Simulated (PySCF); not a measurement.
# Static response to an electric field

Compound: C₅H₁₂SSi.
Structure used (GFN2-xTB), in Å, numbered top down from 1:
```
atom  x, y, z in Å
C1     3.4884    0.0461    0.0546
Si2    1.7504    0.0972   -0.6807
S3     0.4182   -0.3009    0.9569
C4    -1.2033   -0.1646    0.1565
C5    -1.5681   -1.3719   -0.6667
C6    -2.2632    0.5423    0.9449
C7    -1.6577    1.2007   -0.2594
H8     4.2323    0.2353   -0.7121
H9     3.6982   -0.9248    0.4935
H10    3.6118    0.7920    0.8341
H11    1.5696   -0.9314   -1.7063
H12    1.4107    1.4065   -1.2368
H13   -0.8950   -1.4776   -1.5163
H14   -1.4959   -2.2714   -0.0574
H15   -2.5869   -1.2829   -1.0391
H16   -3.2747    0.1694    0.8799
H17   -2.0003    0.9266    1.9178
H18   -0.9942    2.0360   -0.0955
H19   -2.2502    1.2827   -1.1590
```

Level: CAM-B3LYP/def2-SVPD (PySCF), static field, nuclei fixed, core orbitals frozen in the response. The polarisability tensor in these axes (au):

```
x   127.23  -1.29  -3.58
y    -1.29  92.78   0.00
z    -3.58   0.00  95.80
```

Give the principal values, the mean and the anisotropy Δα = √{½[(α1 − α2)² + (α2 − α3)² + (α1 − α3)²]}.

Principal values 92.73, 95.41 and 127.68 au; mean 105.27 au = 15.60 Å³ = 17.36 × 10⁻⁴⁰ C²·m²/J; Δα = 33.70 au (32 % of the mean).

What is the dipole moment, and where does it point?

(-0.15, 0.32, -1.13) D, 1.18 D in size, pointing from the negative to the positive side. Measured along this direction, the outermost atoms are H17 at the negative end and H19 at the positive end.

Rayleigh depolarisation ratio (linearly polarised light, static tensor)?

ρ = 3Δα²/(45ᾱ² + 4Δα²) = 3406.4/(498699 + 4541.8) = 0.00677.

Orientational against electronic polarisability at 500 K (dilute gas, rigid molecules)?

In Gaussian units μ²/3kT = 6.74 Å³ against 15.60 Å³, a ratio of 0.43; the Debye molar polarisation (4π/3)N_A(α + μ²/3kT) is 56.3 cm³/mol, leaving out the vibrational part.

Traceless (Buckingham) quadrupole moment about the centre of nuclear charge: eigenvalues?

-4.79, -3.08, 7.87 D·Å. The values depend on the origin, since the dipole doesn't vanish. The electronic extent ⟨r²⟩ about the same centre is 1400 bohr², a root-mean-square distance of 2.33 Å for the 72 electrons.

Find the Langevin capture rate constant for NO+ (29.998 u) meeting this molecule (132.043 u), k = 2.342 × 10⁻⁹ cm³/s × √(α in Å³ / reduced mass in u).

The reduced mass is 24.44 u, so k = 1.87 × 10⁻⁹ cm³/s. The formula leaves out the permanent dipole, which adds to the capture rate.

Directions of the eigenvectors, and the extent of the frame along each?

Largest value along (0.99, -0.04, -0.11), where the nuclei span 7.63 Å; middle along (0.11, -0.06, 0.99), 3.15 Å; least along (0.04, 1.00, 0.05), 4.32 Å. The strongest response lies along the longest span, while the other two are in reverse order.

Isolated species at its GFN2-xTB geometry (one conformer only).

These values come from a run that also computed excited states. On Arm Neoverse N1, one thread, on a shared host, this took 2.0 min wall and 1.1 GiB of memory at its peak.
